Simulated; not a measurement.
Question: Charge is removed step by step from the 4d down level of the silver ion Ag+, starting from [Kr] 4d(up 5, down 5). Method: scalar-relativistic Kohn-Sham, PBE, spin-polarised, spherical densities, point nucleus; computed with a radial shooting solver on a logarithmic mesh with Libxc functionals. At the starting occupation the eigenvalue is -15.639 eV. Estimate the energy to remove one whole electron from this level, the eigenvalue at the end, and how far E(n) bends from a straight line.

Answer: Delta-SCF 21.930 eV; final eigenvalue -28.508 eV; the deviation from the straight line is -1.610 eV at 0.5 electron removed, the largest on the grid computed. Slater's transition state (half an electron removed) gives 21.861 eV. Integrating minus the eigenvalue over the occupation (Janak's theorem) gives 21.932 eV. In this scalar-relativistic scheme the density is built from large components alone, so the theorem holds only approximately. The mean slope of the eigenvalue, de/dn, is 12.9 eV per electron. Ionisation energy of Ag+ in the NIST Atomic Spectra Database: 21.484 eV (measured).

Run times: 9 timed runs behind this needed 0.14 to 0.16 s of wall time each (median 0.15 s), on one thread (processor not recorded).
